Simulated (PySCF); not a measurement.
Several structures and their simulated spectra, in scrambled order.

A. `N#CCCc1cnoc1[SiH3]`
B. `C(=C=PCC(F)(F)F)[SiH3]`
C. (CH3)2CHCH2F

Spectrum 1. $^{1}$H NMR (500 MHz, computed): δ 6.23 (m, 1H), 4.36 (d, 3H), 2.50 (m, 2H). $^{13}$C{$^{1}$H} NMR (computed): δ 271.4 (C), 136.1 (C), 102.0 (CH), 34.8 (CH2).

Spectrum 2. $^{1}$H NMR (500 MHz, computed): δ 4.43 (dd, J = 53.5, 5.8 Hz, 2H), 1.88 (d of sept of t, J = 11.8, 7.0, 5.8 Hz, 1H), 0.95 (dd, J = 7.0, 1.2 Hz, 6H). $^{13}$C{$^{1}$H} NMR (computed): δ 92.9 (CH2, d, J = 225.3 Hz), 33.9 (CH, d, J = 16.9 Hz), 20.0 (CH3, d, J = 4.7 Hz).

Spectrum 3. $^{1}$H NMR (500 MHz, computed): δ 8.21 (s, 1H), 4.65 (s, 3H), 2.92 (t, 2H), 2.38 (t, 2H). $^{13}$C{$^{1}$H} NMR (computed): δ 175.0 (C), 152.8 (CH), 133.1 (C), 125.0 (C), 24.4 (CH2), 21.9 (CH2).

Computed data (PySCF): J couplings at B3LYP/pcJ-1 (spin–dipole term left out of most H,H and C,H couplings), geometry from GFN2-xTB, σ from GIAO-PBE0/pcSseg-1. Rapidly exchanging positions averaged, in vacuum, relativity neglected, one conformer.

Shifts are taken against calculated references (same method and geometry level): $^{1}$H and $^{13}$C against TMS. Multiplet labels drop J under 1 Hz and among equivalent protons, and merge close values. Unscaled 3J(H,H) run several per cent high. Splittings of carbon signals by F and P are missing where no couplings were computed. Where no couplings were computed, multiplicities follow the n + 1 count of equivalent neighbours, and m marks all less simple cases (inequivalent or close neighbours, rings, F or P nearby). Vicinal couplings that depend on rotamer populations or ring flexing (ring, CH–CH, X–H and H–F types) are those of the one conformer. One-bond C–F couplings are unscaled and too large by tens of Hz. Shifts are as computed. Against solution values, carbons near 30 ppm lie about +3 ppm off and those near 130 ppm about +5 ppm. Of 1211 compounds with measured shifts, 218 miss one by over three times the rms of a fit or turn the order of signals round; such compounds aren't used in these exercises. Across acyclic CH2–CH2 and CH–CH2 bonds, 3J(H,H) assumes equally populated rotamers.

**Question.** Which spectrum belongs to which compound?

**Answer.** 1–B, 2–C, 3–A.

- Spectrum 1 (B): 4 $^{13}$C signals; δC 136.1 is a CF3 carbon; δC 102.0 is an alkene CH.
- Spectrum 2 (C): 3 $^{13}$C signals; δC 92.9 is an sp3 CH2 bonded to F; δC 33.9 is an sp3 CH.
- Spectrum 3 (A): 6 $^{13}$C signals; δC 152.8 is an aromatic CH next to a ring nitrogen; δC 125.0 is a nitrile carbon.

Wall times: B3LYP/pcJ-1 indirect spin-spin coupling (14 atoms), 29 s; PBE0/pcSseg-1 NMR shielding (3 runs, 14 to 18 atoms), 11 to 97 s each. They ran on one thread of Arm Neoverse N1 (where recorded). The times give a sense of scale, and aren't a controlled comparison. Some hosts were shared with other jobs.
